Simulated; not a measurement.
A made-up structure of CH$_{3}$Cl$_{2}$Si (charge +1), singlet:

```tsv
atom	x (Å)	y (Å)	z (Å)
Si1	-0.3355	0.8157	-0.3069
C2	0.3712	-0.8990	0.2827
Cl3	-0.6311	-2.1676	0.5567
Cl4	1.9729	-1.0874	0.5795
H5	-1.5393	0.4714	-1.0847
H6	-0.6155	1.4247	1.0151
H7	3.0246	-1.8749	0.7858
```

It is relaxed with PBE-D4/def2-SVP and then PBE0-D4/def2-TZVP. Atoms count as bonded within 1.22 times the sum of their covalent radii (H–H: 0.88 Å). The end point is not checked to be a true minimum.

Does its bonding change? (A judgement: the text doesn't fix the answer.)

The calculation gives: No: no bond forms or breaks.

Where it ends: The first stage lowers the energy by 3.13 eV in 13 steps. It ends as CH₃Cl₂Si ([SiH2][C]([Cl])[ClH]), total charge +1:
```
7
angstrom
Si -0.4841 0.4909 -0.0175
C 0.2213 -1.0498 0.3325
Cl -0.3146 -2.6033 -0.0239
Cl 1.7038 -1.0067 1.3397
H -1.7645 0.5189 -0.7353
H 0.2369 1.6897 0.4331
H 2.6484 -1.3567 0.4997
```

Labels in which every atom is bracketed show which atoms are joined, not bond orders.

For scale, one of the runs: PBE0-D4/def2-TZVP relaxation, 160 basis functions, launched by `dft run in.yaml --threads 2 --pin off --events-out ev --progress --plain --max-ram 4352MiB`. Hardware: 2 CPU threads of an Arm Neoverse V2, shared host. Wall time about 36 s.
